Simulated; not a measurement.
Q: The mean radii <r> (bohr) of the occupied orbitals of an atom or ion are listed with their occupations. Method: scalar-relativistic Kohn-Sham, LDA (Slater exchange, Perdew-Wang correlation), spin-polarised, spherical densities, finite nucleus; Fermi nuclear charge, rms radius of each element as measured or else 0.836 A^(1/3) + 0.57 fm; computed with a radial shooting solver on a logarithmic mesh with Libxc functionals.

| orbital | occ. | <r> |
|---|---|---|
| 1s | 2 | 0.01367 |
| 2s | 2 | 0.05737 |
| 2p | 6 | 0.05341 |
| 3s | 2 | 0.1480 |
| 3p | 6 | 0.1522 |
| 3d | 10 | 0.1384 |
| 4s | 2 | 0.3205 |
| 4p | 6 | 0.3451 |
| 4d | 10 | 0.3581 |
| 4f | 14 | 0.3543 |
| 5s | 2 | 0.6653 |
| 5p | 6 | 0.7471 |
| 5d | 10 | 0.8696 |
| 6s | 2 | 1.392 |
| 6p | 6 | 1.629 |

Name the element and its charge. Open shells, if any, are filled with parallel spins first.

A: Z = 92, uranium, charge +6: U6+ in [Rn]. The 1s radius gives Z: for a bare nucleus <r> = (2 gamma + 1)/(2Z) with gamma = sqrt(1 - (Z/c)^2), 0.01349 bohr for Z = 92, and screening makes it slightly larger (0.01367 here). The occupations add up to 86, and the charge is Z minus that.

Time and hardware: the calculation behind this needed 0.49 s of wall time on one thread (processor not recorded).
